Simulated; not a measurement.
Reactions of `OC[SiH2][SiH3]`.

Isolated molecules relaxed with PBE0-D4/def2-TZVP; ΔE leaves out vibrations. CCSD(T)/CBS is the MP2 limit (def2-TZVPP, def2-QZVPP) plus CCSD(T) − MP2 in def2-TZVPP, frozen cores. This one scheme is used for every species, atoms too. Functionals use def2-TZVPP. No spin–orbit coupling; open shells (•) take unrestricted orbitals. Spin–orbit coupling would lower the free atoms: a little for C, O, Si. Elements past krypton have def2 core potentials. Bonds to In are less sure, by a few kJ/mol each and by 10 to 20 or more in all where they break to atoms, as the def2 sets lack core-valence functions. One conformer a species, not always the lowest.

```tsv
reaction	CCSD(T)/CBS(def2) (kJ/mol)
`OC[SiH2][SiH3]` + `[CH3][AlH][OH]` → `[CH3][AlH][O][SiH2][SiH3]` + CH₃OH	-122
`OC[SiH2][SiH3]` → C• + 8 H• + O• + 2 Si•	?
`OC[SiH2][SiH3]` + `F[CH2][AlH2]` → `F[CH]([AlH2])[SiH2][SiH3]` + CH₃OH	-15
`OC[SiH2][SiH3]` + `C/N=C\N` → `N[SiH2][SiH2]CO` + `C=NC`	-51
`OC[SiH2][SiH3]` + `C[CH](C)[InH2]` → `[SiH3][SiH2][InH2]` + `CC(C)CO`	-75
`OC[SiH2][SiH3]` → `C[SiH2][SiH2]O`	-193
`OC[SiH2][SiH3]` → `C[SiH](O)[SiH3]`	?
`OC[SiH2][SiH3]` + H–F → `OC[SiH2]F` + SiH₄	-133
`OC[SiH2][SiH3]` → `[CH2]O`• + `[SiH2][SiH3]`•	328
`OC[SiH2][SiH3]` + `[NH2][AlH2]` → `OC[NH][AlH2]` + disilane	?
```

Fill in the missing values. (An estimate is asked.)

The calculation gave: `OC[SiH2][SiH3]` → C• + 8 H• + O• + 2 Si•: +3894.9 kJ/mol; `OC[SiH2][SiH3]` → `C[SiH](O)[SiH3]`: -202.8 kJ/mol; `OC[SiH2][SiH3]` + `[NH2][AlH2]` → `OC[NH][AlH2]` + disilane: +20.5 kJ/mol.

Largest T1 diagnostic: 0.016, for `[CH2]O`•.

Wall times of runs on species here (2 to 15 atoms): PBE0-D4/def2-TZVPP single point (22 runs), 0.15 to 7 s each; PBE0-D4/def2-TZVP vibrational analysis (17 runs), 1.2 s to 10 min each. They ran on 2 to 4 threads of various AMD EPYC, Arm Neoverse and Intel Xeon processors (where recorded). Some hosts were shared, and the program was a development build.
